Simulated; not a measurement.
Values are calculated unless marked as measured or tabulated.
Cf+, configuration [Rn] 5f10 7s1. Code: a radial shooting solver on a logarithmic mesh with Libxc functionals. Model: scalar-relativistic Kohn-Sham, PBE, spin-unpolarised, spherical densities, finite nucleus; Fermi nuclear charge, rms radius 5.84 fm (estimated from 0.836 A^(1/3) + 0.57 fm).

Unscreened Slater integrals over Kohn-Sham orbitals (hartree).

integral,value
"F0(7s,7s)",0.25146
"F0(7s,5f)",0.31821
"G3(7s,5f)",0.018713
"F0(7s,6p)",0.30870
"G1(7s,6p)",0.032091
"F0(7s,6s)",0.31610
"G0(7s,6s)",0.011714
"F0(5f,5f)",0.77217
"F2(5f,5f)",0.37590
"F4(5f,5f)",0.24332
"F6(5f,5f)",0.17795
"F0(5f,6p)",0.61361
"F2(5f,6p)",0.26801
"G2(5f,6p)",0.17937
"G4(5f,6p)",0.13078
"F0(5f,6s)",0.71814
"G3(5f,6s)",0.22425
"F0(6p,6p)",0.54469
"F2(6p,6p)",0.29645
"F0(6p,6s)",0.60159
"G1(6p,6s)",0.36561
"F0(6s,6s)",0.68985

Derived for the open shells (J is the average intra-shell exchange parameter used in DFT+U). 5f: F4/F2 = 0.647, F6/F2 = 0.473, J = (286 F2 + 195 F4 + 250 F6)/6435 = 0.03099 hartree.

The run behind this needed 0.26 s on one thread (processor not recorded).
